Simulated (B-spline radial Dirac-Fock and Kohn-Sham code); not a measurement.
**X-ray form factors of einsteinium in several charge states**

These are calculated numbers from an atomic code on a B-spline grid; the model is configuration-average Dirac-Fock orbitals.

Configurations: Es⁵⁹⁺ [Kr] 4d4; Es⁶¹⁺ [Kr] 4d2; Es⁶²⁺ [Kr] 4d1; Es⁶³⁺ [Ar] 3d10 4s2 4p6. The first column is f₀ of Es⁵⁹⁺, the others are differences from it.

```tsv
s (Å⁻¹)	Es⁵⁹⁺	Δ Es⁶¹⁺	Δ Es⁶²⁺	Δ Es⁶³⁺
0	40.000	-2.000	-3.000	-4.000
0.1	39.897	-1.986	-2.979	-3.972
0.2	39.591	-1.944	-2.917	-3.891
0.3	39.089	-1.876	-2.816	-3.757
0.4	38.405	-1.785	-2.680	-3.577
0.5	37.556	-1.673	-2.513	-3.357
0.7	35.445	-1.402	-2.111	-2.824
0.9	32.948	-1.099	-1.658	-2.224
1.1	30.265	-0.797	-1.207	-1.624
1.4	26.283	-0.406	-0.620	-0.842
```
